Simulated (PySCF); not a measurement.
Species: Cu(NCMe)(CF3), C3H3CuF3N (singlet state).
Bonds: Cu1–N2, Cu1–C8, N2–C3, C3–C4, C8–F9, C8–F10, C8–F11. Hydrogens: H5, H6, H7 on C4.

Computed, not measured: PySCF 2.14.0, density-fitted response routines, TDDFT B3LYP/def2-SVPD, vertical, gas phase, core orbitals frozen in the response. Isolated species at its PBE0-D3(BJ)/def2-SVP geometry, gas phase.

Each state is given a Gaussian of 0.25 eV full width at half maximum, with ε(max) = 2.175×10⁸ f / Δν̃ (Δν̃ the width in cm⁻¹). The width is an assumption, not a result. The curve ends short of the highest state used, and states not computed would add to its high-energy end.

λ (nm), ε (L mol⁻¹ cm⁻¹) and a bar:
```
    232.6       2322 ######################
    235.6        586 #####
    238.6        125 #
    241.6         66 #
    244.5         83 #
    247.5         91 #
    250.5         78 #
    253.5         65 #
    256.4         80 #
    259.4        129 #
    262.4        187 ##
    265.4        216 ##
    268.3        197 ##
    271.3        143 #
    274.3         84 #
    277.3         40 
    280.2         16 
    283.2          5 
    286.2          2 
    289.2          1 
    292.1          1 
    295.1          4 
    298.1         17 
    301.1         55 #
    304.0        147 #
    307.0        348 ###
    310.0        708 #######
    313.0       1244 ############
    315.9       1884 #################
    318.9       2547 ########################
    321.9       3043 ############################
    324.9       3237 ##############################
    327.8       3093 #############################
    330.8       2663 #########################
    333.8       2077 ###################
    336.8       1475 ##############
    339.7        974 #########
    342.7        584 #####
    345.7        323 ###
    348.7        166 ##
    351.6         82 #
    354.6         37 
    357.6         15 
    360.6          6
```

(1) Locate the maxima and give the states behind the curve.

(2) Coming from long wavelengths, where does ε first pass 100 L mol⁻¹ cm⁻¹?

(3) On this curve, what absorbance would a 10⁻⁵ mol/L sample give at 248 nm over a 1 cm path?

Answers

(1) 325 nm (3.81 eV), ε about 3200, made up of S1 (50%) and S2 (50%); 266 nm (4.67 eV), ε about 220, made up of S3 (100%); 247 nm (5.02 eV), ε about 91, made up of S7 (50%) and S8 (48%) (ε in L mol⁻¹ cm⁻¹; maxima over ε = 5, shares over 10%). At its high-energy end, 5.33 eV, the curve is still rising (ε about 2300, from S11). The states used: S1 3.81 eV (f 0.015); S2 3.81 eV (f 0.015); S3 4.67 eV (f 0.0020); S4 4.93 eV (f 0.0000); S5 4.94 eV (f 0.0000); S6 5.00 eV (f 0.0000); S7 5.02 eV (f 0.0004); S8 5.02 eV (f 0.0004); S9 5.04 eV (f 0.0000); S10 5.04 eV (f 0.0000); S11 5.53 eV (f 0.118); S12 5.55 eV (f 0.0004); S13 5.56 eV (f 0.0012); S14 5.93 eV (f 0.127); S15 5.93 eV (f 0.126).

(2) At about 351 nm (3.53 eV), 0.28 eV below S1.

(3) 248 nm is 4.999 eV, where ε is about 90 L mol⁻¹ cm⁻¹, so A = ε c l ≈ 0.0009 (Beer–Lambert, with the gas-phase spectrum and the assumed width).

On one thread of an Arm Neoverse V1, shared host with 32 logical CPUs at a one-minute load of 29, this took 71 s (with the writing of density and orbital grids) and 0.92 GiB of memory at its peak.
